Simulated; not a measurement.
All-electron atom: the lanthanum ion La3+ in [Xe] (the NIST ground configuration).

All-electron calculation, scalar-relativistic Kohn-Sham, HCTH/407, spin-unpolarised, spherical densities, finite nucleus; Fermi nuclear charge, rms radius 4.855 fm. Program: a radial shooting solver on a logarithmic mesh with Libxc functionals.

Energy parts (hartree):
part                       energy
total                  -8496.7138
kinetic                 8985.7416
electron-nucleus      -20512.7380
Hartree                 3238.0948
exchange-correlation    -207.8122

Orbitals (lengths in bohr, moments of r in powers of bohr; <r^-3> diverges for s and p1/2; r(max) is where P^2 peaks; r(90%) holds 90 % of the orbital's charge):
| orbital | occ. | eigenvalue (hartree) | r(90%) | <r> | r(max) | <r^-3> |
|---|---|---|---|---|---|---|
| 1s | 2 | -1424.468 | 0.0452 | 0.02508 | 0.01609 | - |
| 2s | 2 | -227.8016 | 0.166 | 0.1075 | 0.09097 | - |
| 2p | 6 | -204.3889 | 0.153 | 0.09423 | 0.07312 | 7487 |
| 3s | 2 | -49.47952 | 0.418 | 0.2851 | 0.2604 | - |
| 3p | 6 | -41.99416 | 0.424 | 0.2829 | 0.2547 | 1488 |
| 3d | 10 | -31.23280 | 0.406 | 0.2595 | 0.2098 | 204.7 |
| 4s | 2 | -10.70877 | 0.938 | 0.6533 | 0.6078 | - |
| 4p | 6 | -8.26864 | 1.01 | 0.6916 | 0.6345 | 318.5 |
| 4d | 10 | -4.73134 | 1.15 | 0.7642 | 0.6699 | 35.88 |
| 5s | 2 | -2.28437 | 2.19 | 1.534 | 1.402 | - |
| 5p | 6 | -1.65936 | 2.52 | 1.747 | 1.568 | 49.59 |

The highest occupied level is 5p at -45.154 eV. Summed over all electrons, <r^2> = 38.49 bohr^2, which gives a Langevin (diamagnetic) susceptibility term of -30.5 x 10^-6 cm^3/mol. The electron density at the nucleus is 3.643e+05 e/bohr^3 (large components only).

Run on one thread of a shared host, so times are rough (Arm Neoverse N1): 0.19 s of CPU time, 0.19 s wall, 21 iterations on 2213 mesh points.
